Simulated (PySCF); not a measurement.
Isomers of C6H11PS, one GFN2-xTB conformer each. Single-point energies are computed at PBE0/pcSseg-1 (PySCF, gas phase, no added dispersion term), electronic only.

```json
{"SMILES": "C=C[C@@H]1C[P@H](=S)[C@H]1C", "GFN2-xTB relative energy (kJ/mol)": "171.3"}
{"SMILES": "CSCP=C=C(C)C", "GFN2-xTB relative energy (kJ/mol)": "345.0"}
{"SMILES": "C/C=C/P1(=S)CCC1", "GFN2-xTB relative energy (kJ/mol)": "168.1"}
{"SMILES": "C=CP(C=C)CSC", "GFN2-xTB relative energy (kJ/mol)": "381.6"}
{"SMILES": "S=[P@]12CC[C@H](CC1)C2", "GFN2-xTB relative energy (kJ/mol)": "0.0"}
```

Conformers: `[CH2:1]=[CH:2][C@@H:3]1[CH2:4][P@H:5](=[S:6])[C@H:7]1[CH3:8]` with C1–C2–C3–C4 -128°, C2–C3–C4–P5 -142°, C3–C4–P5–S6 142°, C4–P5–C7–C8 -139°, C2–C3–C7–P5 142°; `[CH3:1][S:2][CH2:3][P:4]=[C:5]=[C:6]([CH3:7])[CH3:8]` with C1–S2–C3–P4 65°, S2–C3–P4–C5 173°; `[CH3:1]/[CH:2]=[CH:3]/[P:4]1(=[S:5])[CH2:6][CH2:7][CH2:8]1` with C2–C3–P4–S5 91°, C3–P4–C6–C7 -87°, P4–C6–C7–C8 -19°, C6–C7–C8–P4 19°, C3–P4–C8–C7 89°; `[CH2:1]=[CH:2][P:3]([CH:4]=[CH2:5])[CH2:6][S:7][CH3:8]` with C1–C2–P3–C4 36°, C2–P3–C4–C5 -132°, C2–P3–C6–S7 70°, P3–C6–S7–C8 166°.

Problem. What does PBE0/pcSseg-1 give for the same structures?

Solution. 
```csv
SMILES,PBE0/pcSseg-1 E (Eh),PBE0/pcSseg-1 (kJ/mol),GFN2-xTB (kJ/mol),point group
S=[P@]12CC[C@H](CC1)C2,-974.22963,0.0,0.0,Cs
C/C=C/P1(=S)CCC1,-974.17809,135.3,168.1,C1
C=C[C@@H]1C[P@H](=S)[C@H]1C,-974.16980,157.1,171.3,C1
CSCP=C=C(C)C,-974.12323,279.4,345.0,C1
C=CP(C=C)CSC,-974.12029,287.1,381.6,C1
```

Both levels put the same isomer lowest; measured from each level's own lowest isomer, the values differ by up to 94.5 kJ/mol (C=CP(C=C)CSC: 381.6 against 287.1). As drawn, the highest has a C=C bond outside aromatic rings, which the lowest lacks. Neighbours about 10 kJ/mol apart or less (CSCP=C=C(C)C and C=CP(C=C)CSC) can change places with a better method, another conformer or zero-point energy.

Problem. Which frontier levels, dipoles and rotational constants go with these structures?

Solution. 
| SMILES | HOMO (eV, PBE0/pcSseg-1) | LUMO (eV) | dipole (D) | A, B, C (MHz) |
| --- | --- | --- | --- | --- |
| S=[P@]12CC[C@H](CC1)C2 | -6.36 | 0.59 | 5.14 | 2804, 1177, 1062 |
| C/C=C/P1(=S)CCC1 | -6.24 | -0.66 | 5.02 | 1739, 1092, 784.5 |
| C=C[C@@H]1C[P@H](=S)[C@H]1C | -6.59 | -0.34 | 4.56 | 2973, 788.9, 682.6 |
| CSCP=C=C(C)C | -6.15 | -1.20 | 2.83 | 3675, 527.3, 507.1 |
| C=CP(C=C)CSC | -6.39 | -0.48 | 2.49 | 2375, 774.5, 634.9 |

Cost: 5 timed runs behind this (PBE0/pcSseg-1 NMR shielding; inputs of 19 atoms) took 28 s to 1.8 min of wall time each (median 43 s), on one thread of Arm Neoverse V1 or Arm Neoverse V2 (where recorded). Some hosts were shared, so the times are rough.
